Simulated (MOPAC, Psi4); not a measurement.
Relaxed torsion scan: C2H5ClSi2, SMILES C(#C)[SiH2][SiH2]Cl. Scanned: dihedral C2–Si3–Si4–Cl5; all other coordinates were relaxed at GFN2-xTB. GFN2-xTB can order the conformers of Si and Ge chains otherwise than DFT does. Points at φ and −φ are mirror images. Heavy atoms are numbered in the order of the SMILES C#C[SiH2][SiH2]Cl, hydrogens after them in the order of the atoms that carry them; the mirror image has the same energies with the sign of each dihedral reversed.

Computed with: PBE0/def2-TZVP // GFN2-xTB (Psi4); PM7, restricted, heats of formation // GFN2-xTB (MOPAC); MP2/cc-pVTZ = DF-MP2 (frozen core)/cc-pVTZ // GFN2-xTB (Psi4 1.11).

Energies relative to the lowest point of each profile, in kJ/mol:

```json
[
 {"φ / °": "-150", "PBE0/def2-TZVP": "2.44", "PM7": "2.09"},
 {"φ / °": "-135", "PBE0/def2-TZVP": "4.18", "PM7": "3.49"},
 {"φ / °": "-120", "PBE0/def2-TZVP": "5.02", "PM7": "4.09"},
 {"φ / °": "-105", "PBE0/def2-TZVP": "4.51", "PM7": "3.56"},
 {"φ / °": "-60", "PBE0/def2-TZVP": "1.37", "PM7": "0.00"},
 {"φ / °": "-45", "PBE0/def2-TZVP": "2.24", "PM7": "0.13"},
 {"φ / °": "15", "PBE0/def2-TZVP": "5.71", "PM7": "2.00"},
 {"φ / °": "30", "PBE0/def2-TZVP": "4.00", "PM7": "0.98"},
 {"φ / °": "120", "PBE0/def2-TZVP": "5.02", "PM7": "4.09"},
 {"φ / °": "150", "PBE0/def2-TZVP": "2.44", "PM7": "2.09"},
 {"φ / °": "165", "PBE0/def2-TZVP": "0.70", "PM7": "0.67"},
 {"φ / °": "180", "PBE0/def2-TZVP": "0.00", "PM7": "0.12"}
]
```

Q: Estimate the MP2/cc-pVTZ values at these points.

A: -150: 2.60; -135: 4.46; -120: 5.27; -105: 4.58; -60: 0.56; -45: 1.31; 15: 4.86; 30: 3.09; 120: 5.27; 150: 2.60; 165: 0.73; 180: 0.00 (kJ/mol).
